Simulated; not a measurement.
A set of 12 reactions (ligand exchange), with CCSD(T)/CBS values in kJ/mol:

```tsv
reaction	ΔE
`C[CH2][Al]([F])[Br]` + HCl → `C[CH2][Al]([Cl])[Br]` + H–F	18.4
`N[SiH](S)Cl` + NH₃ → `N[SiH](N)S` + HCl	42.4
`[BH2][AlH][O][SiH2]C` + `[NH2][AlH2]` → `C[SiH2][NH][AlH2]` + `[BH2][AlH][OH]`	56.8
`CB(N)[SiH2][SiH3]` + H₂S → `NB(S)[SiH2][SiH3]` + CH₄	-68.7
`C[SiH2]C(=O)O` + `[AsH3]` → `C[SiH2][AsH2]` + `O=CO`	-39.5
`[SiH3][O][GaH][Br]` + `CNC` → `C[N](C)[GaH][Br]` + `O[SiH3]`	22.8
`[F][GaH][SeH]` + H–F → `[F][GaH][F]` + H₂Se	25.1
`C[S][Mg][OH]` + `O[SiH3]` → `[OH][Mg][O][SiH3]` + CH₃SH	-44.5
`C=C[SiH2][AlH2]` + HCl → `[AlH2][SiH2]Cl` + `C=C`	-92.5
`O[SiH2][GeH3]` + `NCS` → `NC[S][GeH3]` + `O[SiH3]`	-43.9
`[SH][Zn][Cl]` + CH₃OH → `C[O][Zn][Cl]` + H₂S	69.6
`BOB1CO1` + `[NH2][Al]([F])[SH]` → `B[NH][Al]([F])[SH]` + `OB1CO1`	-5.8
```

Gas-phase electronic energies from the program, PBE0-D4/def2-TZVP geometries. CBS: MP2 limit from def2 TZ/QZ plus the TZ coupled-cluster correction, frozen cores. This one scheme is used for every species. Functionals use def2-TZVPP. B3LYP here is the variant with VWN-RPA as its local correlation; programs differ in this. For As, Br, Ga, Ge, Mg, Se outer-core shells are correlated without core-valence functions, which leaves a few kJ/mol of doubt a bond. Scalar relativity is left out up to krypton. Each species was taken in one conformer, which may not be the lowest. Close contacts that the SMILES don't draw, and that count in the energies: H···Al 2.02 Å in `B[NH][Al]([F])[SH]`.

Task: Give the mean, mean absolute and largest difference (level minus CCSD(T)/CBS, kJ/mol) for: r2SCAN-D4, PBE0-D4, B3LYP-D4, ωB97X-V, B2PLYP, PBE, r2SCAN, PBE0, MP2/def2-TZVPP, SCS-MP2/def2-TZVPP, CCSD/def2-TZVPP, CCSD(T)/def2-TZVPP, HF/def2-QZVPP, CCSD/CBS(def2). (An estimate is asked.)

Result: the program gave:
```csv
level,mean,mean absolute,largest
r2SCAN-D4,-0.1,3.5,-8.6
PBE0-D4,0.9,4.8,12.0
B3LYP-D4,1.2,3.5,-8.4
ωB97X-V,0.5,3.5,-14.3
B2PLYP,0.5,4.1,-12.7
PBE,1.1,5.2,13.5
r2SCAN,0.0,3.7,-9.3
PBE0,1.5,4.4,11.8
MP2/def2-TZVPP,-2.4,2.8,-10.1
SCS-MP2/def2-TZVPP,-1.6,4.4,-12.0
CCSD/def2-TZVPP,0.3,3.6,-9.5
CCSD(T)/def2-TZVPP,-0.5,2.8,-7.9
HF/def2-QZVPP,3.8,11.8,31.2
CCSD/CBS(def2),0.8,2.0,4.8
```

The largest T1 diagnostic in the set is 0.016, for `O=CO` (customary mark 0.02).

CCSD(T)/CBS is a level of theory with its own doubt, and the functionals carry their triple-zeta basis error, so these figures describe this set and don't rank the functionals.

Wall-clock times of runs on species here (2 to 15 atoms): PBE0-D4/def2-TZVPP single point (42 runs), 0.15 to 13 s each on 2 to 4 threads, plus one NVIDIA H100 GPU for one of the runs; wB97X-V/def2-TZVPP single point (42 runs), 0.4 to 18 s each on 2 to 4 threads, plus one NVIDIA H100 GPU for one of the runs; PBE0-D4/def2-TZVP relaxation (42 runs), 0.6 s to 3.2 min each on 2 to 4 threads, plus one NVIDIA H100 GPU for one of the runs; PBE0-D4/def2-TZVP vibrational analysis (37 runs), 1.2 s to 5.9 min each on 2 to 4 threads. They ran on various AMD EPYC, Arm Neoverse and Intel Xeon processors (where recorded). Some hosts and some GPUs were shared, and the program was a development build.
